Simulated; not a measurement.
Values are calculated unless marked as measured or tabulated.
Cm57+, 39 electrons, occupied as [Kr] 4d3.

Code: a radial shooting solver on a logarithmic mesh with Libxc functionals. Model: scalar-relativistic Kohn-Sham, LB94 model potential, spin-polarised, spherical densities, finite nucleus; open shells are filled with parallel spins first (spin-orbit coupling, left out, can overturn this in heavy ions); Fermi nuclear charge, rms radius 5.8153 fm.

Energy parts (hartree):
part                   energy
kinetic            34835.1308
electron-nucleus  -68385.3125
Hartree             5268.8860
(The LB94 potential has no energy functional, so no total or exchange-correlation energy is given.)

Orbitals (lengths in bohr, moments of r in powers of bohr; r(max) is where P^2 peaks):
| orbital | occ. | eigenvalue (hartree) | r(max) | <r^4> | <r> |
|---|---|---|---|---|---|
| 1s down | 1 | -4861.816 | 0.007503 | 1.548e-07 | 0.01279 |
| 1s up | 1 | -4861.809 | 0.007503 | 1.548e-07 | 0.01279 |
| 2s up | 1 | -1020.388 | 0.04513 | 0.00002065 | 0.05359 |
| 2s down | 1 | -1020.336 | 0.04513 | 0.00002064 | 0.05359 |
| 2p up | 3 | -856.5993 | 0.03904 | 0.00001960 | 0.05052 |
| 2p down | 3 | -856.5580 | 0.03904 | 0.00001959 | 0.05051 |
| 3s up | 1 | -345.3027 | 0.1275 | 0.0006916 | 0.1370 |
| 3s down | 1 | -345.2583 | 0.1275 | 0.0006923 | 0.1371 |
| 3p up | 3 | -299.9106 | 0.1310 | 0.0008319 | 0.1415 |
| 3p down | 3 | -299.8787 | 0.1311 | 0.0008325 | 0.1415 |
| 3d up | 5 | -264.0615 | 0.1070 | 0.0006273 | 0.1285 |
| 3d down | 5 | -263.9610 | 0.1070 | 0.0006283 | 0.1285 |
| 4s up | 1 | -161.5211 | 0.2715 | 0.01022 | 0.2760 |
| 4s down | 1 | -161.2834 | 0.2712 | 0.01019 | 0.2757 |
| 4p up | 3 | -144.9906 | 0.2871 | 0.01291 | 0.2909 |
| 4p down | 3 | -144.7233 | 0.2869 | 0.01289 | 0.2907 |
| 4d up | 3 | -130.8105 | 0.2818 | 0.01321 | 0.2886 |
| 4d down | 0 | -130.5658 | 0.2815 | 0.01318 | 0.2883 |

The highest occupied level is 4d up at -3559.5 eV. The spin density at the nucleus is -119.7 e/bohr^3 (1s 13.4, 2s -145.3, 3s 232.5, 4s -220.3). The density falls to 0.001 e/bohr^3 at r = 0.79 bohr.

The calculation behind this took 0.16 s of wall time on one thread (processor not recorded).
